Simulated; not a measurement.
Cost and result up the ladder for In(PMe3)Cl3 (C3H9Cl3InP) (17 atoms). Charge 0, multiplicity 1. Geometry: PBE0-D4/def2-SVP.

Cartesian coordinates in Å:
```
In 0.319 0.483 2.365
P -0.024 -0.027 -0.146
C 1.129 0.924 -1.179
C 0.254 -1.787 -0.504
C -1.707 0.379 -0.694
H 1.011 0.691 -2.248
H 2.154 0.695 -0.853
H 0.947 1.996 -1.007
H 1.285 -2.041 -0.215
H -0.432 -2.379 0.120
H 0.095 -2.020 -1.567
H -2.419 -0.220 -0.107
H -1.895 1.442 -0.478
H -1.849 0.182 -1.767
Cl -0.327 2.757 2.421
Cl 2.631 0.014 2.547
Cl -1.175 -1.088 3.312
```

The program on 4 threads of Intel Xeon on a shared host. Times are rough, and most runs start from the orbitals of an earlier one. ωB97X-V/def2-TZVP serves as the yardstick here, not as an exact answer. Differences are given only for rows in sets of like size (and for xTB, whose basis is part of the method), since another set adds its own error. Binding counts from free atoms at the same level (In doublet, P quartet, C triplet, H doublet, Cl doublet; other spins of the atoms weren't run), without zero-point energy or a counterpoise term.

In the def2 sets In takes a core potential; there is no spin–orbit coupling. Correlated methods freeze 27 core orbitals; core or outer-core shells of In are correlated, in sets that lack core-valence functions. The rows differ in basis, and correlated rows in double-zeta sets carry the largest basis error.

Correlated methods converge slowly with the basis, most of all in double-zeta sets.

| level | functions | binding energy per atom (eV) | difference from ωB97X-V/def2-TZVP (eV) |
| --- | --- | --- | --- |
| MP2/def2-TZVP | 345 | 3.51 | -0.12 |
| CCSD(T)/def2-SVP | 185 | 3.39 | – |
| r2SCAN-D4/def2-TZVP (with forces) | 345 | 3.61 | -0.01 |
| PBE-D4/def2-SVP | 185 | 3.65 | – |
| PBE-D4/def2-TZVP | 345 | 3.64 | 0.02 |
| revPBE-D4/def2-TZVP | 345 | 3.56 | -0.06 |
| ωB97X-V/def2-TZVP | 345 | 3.62 | 0.00 |
| B97M-V/def2-TZVP | 345 | 3.62 | 0.00 |
| PBE0-D4/def2-TZVP | 345 | 3.61 | -0.01 |
| PBE0-D4/def2-SVP | 185 | 3.62 | – |

(1) Estimate how long each takes.

Results:

(1) PBE-D4/def2-SVP 11 s; PBE0-D4/def2-SVP 18 s; revPBE-D4/def2-TZVP 23 s; PBE-D4/def2-TZVP 25 s; PBE0-D4/def2-TZVP 42 s; r2SCAN-D4/def2-TZVP (with forces) 52 s; MP2/def2-TZVP 53 s; B97M-V/def2-TZVP 65 s; ωB97X-V/def2-TZVP 86 s; CCSD(T)/def2-SVP 3.5 min. On shared hardware such times vary by a factor of up to 3.
